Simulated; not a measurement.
The numbers below are computed, except where a source is named.
Species: Mt. Configuration: [Rn] 5f14 6d7 7s2 (a chosen configuration; the ground configuration is not known).

Code: a radial shooting solver on a logarithmic mesh with Libxc functionals. Model: non-relativistic Kohn-Sham, PBE, spin-polarised, spherical densities, point nucleus; open shells are filled with parallel spins first (spin-orbit coupling, left out, can overturn this in heavy ions); relativity is left out, which matters for an element this heavy.

Energy parts (Ry):
| part | energy |
|---|---|
| total | -76778.9927 |
| kinetic | 76766.0513 |
| electron-nucleus | -182063.7172 |
| Hartree | 29668.5967 |
| exchange-correlation | -1149.9234 |

Orbitals (lengths in bohr, moments of r in powers of bohr; r(max) is where P^2 peaks):
orbital  occ.  eigenvalue (Ry)    r(max)      <r>      <r^2>
1s up       1        -10499.89  0.009206  0.01386  0.0002564
1s down     1        -10499.89  0.009206  0.01386  0.0002564
2s up       1        -1885.108   0.04958  0.05764   0.003888
2s down     1        -1885.100   0.04958  0.05764   0.003888
2p up       3        -1834.121   0.03829  0.04851   0.002842
2p down     3        -1834.114   0.03829  0.04851   0.002842
3s up       1        -502.8131    0.1326   0.1417    0.02283
3s down     1        -502.8098    0.1326   0.1417    0.02283
3p up       3        -476.9114    0.1238   0.1338    0.02066
3p down     3        -476.9083    0.1238   0.1338    0.02066
3d up       5        -428.4884   0.09582   0.1151    0.01539
3d down     5        -428.4832   0.09582   0.1151    0.01539
4s up       1        -139.2093    0.2830   0.2935    0.09677
4s down     1        -139.2045    0.2830   0.2935    0.09676
4p up       3        -126.5360    0.2785   0.2906    0.09550
4p down     3        -126.5308    0.2785   0.2906    0.09549
4d up       5        -102.7206    0.2644   0.2820    0.09104
4d down     5        -102.7141    0.2644   0.2820    0.09104
4f up       7        -69.19120    0.2174   0.2607    0.07820
4f down     7        -69.18504    0.2174   0.2607    0.07819
5s up       1        -32.86483    0.5571   0.5782     0.3730
5s down     1        -32.85336    0.5571   0.5783     0.3730
5p up       3        -27.40409    0.5665   0.5932     0.3942
5p down     3        -27.39276    0.5665   0.5932     0.3942
5d up       5        -17.52186    0.5870   0.6303     0.4493
5d down     5        -17.50965    0.5870   0.6301     0.4490
5f up       7         -5.06921    0.6344   0.7402     0.6380
5f down     7         -5.04756    0.6343   0.7382     0.6340
6s up       1         -5.00874     1.146    1.244      1.723
6s down     1         -4.90852     1.142    1.239      1.710
6p up       3         -3.30148     1.226    1.362      2.079
6p down     3         -3.18818     1.221    1.357      2.066
6d up       5         -0.73840     1.499    1.849      3.974
6d down     2         -0.61685     1.495    1.882      4.156
7s up       1         -0.36124     2.941    3.510      14.02
7s down     1         -0.31827     3.041    3.667      15.36

The highest occupied level is 7s down at -4.330 eV. Spin moment in Bohr magnetons: 3. The spin density at the nucleus is -0.275 e/bohr^3 (1s -0.024, 2s -0.095, 3s -0.133, 4s -0.001, 5s 0.326, 6s -2.831, 7s 2.482). Summed over all electrons, <r^2> = 93.06 bohr^2, which gives a Langevin (diamagnetic) susceptibility term of -73.7 x 10^-6 cm^3/mol.

Cost: the calculation behind this took 0.38 s of wall time on one thread (processor not recorded).
